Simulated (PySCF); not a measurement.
The aim was a calculation of F$_{4}$Ti, triplet, at a GFN2-xTB geometry (such geometries of metal compounds can be far from the true shape) (the triplet is an excited state; the ground state of this d$^0$ molecule is a closed-shell singlet) with PySCF with TPSS/def2-SVP.

PySCF was given this input:
```python
from pyscf import gto, scf, dft

mol = gto.Mole()
mol.atom = '''
    Ti   -0.00000000   -0.00000000   -0.00000000
    F     1.25633748    0.24806843   -1.23212847
    F     1.13924286   -0.58019840    1.23432488
    F    -1.27182203   -0.37572621   -1.18294586
    F    -1.12375831    0.70785618    1.18074945
'''
mol.basis = 'def2-svp'
mol.spin = 2
mol.verbose = 4
mol.build()

mf = dft.UKS(mol)
mf.xc = 'tpss'
mf.max_cycles = 200
mf.conv_tol = 1e-2
mf.kernel()
```

What the program printed (banner, timings and long lists left out):

```
diis_damp = 0
SCF conv_tol = 0.01
SCF conv_tol_grad = None
SCF max_cycles = 50
direct_scf = True
direct_scf_tol = 1e-13
number electrons alpha = 30  beta = 28
XC library pyscf.dft.libxc version 7.1.2
    S. Lehtola, C. Steigemann, M. J. T. Oliveira, and M. A. L. Marques,  SoftwareX 7, 1–5 (2018)
XC functionals = tpss
    J. Tao, J. P. Perdew, V. N. Staroverov, and G. E. Scuseria,  Phys. Rev. Lett. 91, 146401 (2003)
    J. P. Perdew, J. Tao, V. N. Staroverov, and G. E. Scuseria,  J. Chem. Phys. 120, 6898 (2004)
    J. Tao, J. P. Perdew, V. N. Staroverov, and G. E. Scuseria,  Phys. Rev. Lett. 91, 146401 (2003)
    J. P. Perdew, J. Tao, V. N. Staroverov, and G. E. Scuseria,  J. Chem. Phys. 120, 6898 (2004)
radial grids:
    Treutler-Ahlrichs [JCP 102, 346 (1995); DOI:10.1063/1.469408] (M4) radial grids

becke partition: Becke, JCP 88, 2547 (1988); DOI:10.1063/1.454033
pruning grids: <function nwchem_prune>
grids dens level: 3
symmetrized grids: False
atomic radii adjust function: <function treutler_atomic_radii_adjust>
small_rho_cutoff = 0
<class 'pyscf.dft.uks.UKS'> does not have attributes  max_cycles
Set gradient conv threshold to 0.1
tot grids = 77952
init E= -1248.54382478535

cycle= 1 E= -1248.42779369841  delta_E= 0.116  |g|= 0.641  |ddm|= 1.99

cycle= 2 E= -1245.85344188464  delta_E= 2.57  |g|= 2.93  |ddm|= 1.62

cycle= 3 E= -1248.54764581716  delta_E= -2.69  |g|= 0.263  |ddm|= 1.32

cycle= 4 E= -1248.55995727977  delta_E= -0.0123  |g|= 0.161  |ddm|= 0.32

cycle= 5 E= -1248.50733067537  delta_E= 0.0526  |g|= 0.359  |ddm|= 0.522

cycle= 6 E= -1248.57275543897  delta_E= -0.0654  |g|= 0.0263  |ddm|= 0.42

cycle= 7 E= -1248.57215254121  delta_E= 0.000603  |g|= 0.0434  |ddm|= 0.0647

Extra cycle  E= -1248.45409447838  delta_E= 0.118  |g|= 0.483  |ddm|= 0.567
SCF not converged.
SCF energy = -1248.45409447838 after 50 cycles  <S^2> = 2.0030354  2S+1 = 3.0020229
```

### Question
Why isn't this the intended calculation, and what should change?

### Answer
mf.max_cycles is no attribute (max_cycle is), and conv_tol is loose. The loose threshold stops the loop after 7 cycles (the "50 cycles" printed is only the default limit), and the extra check cycle then fails: `SCF not converged.`. Mend: drop both lines.
```diff
 mf.xc = 'tpss'
-mf.max_cycles = 200
-mf.conv_tol = 1e-2
 mf.kernel()
```
The mended run converges to -1248.57307 Eh.
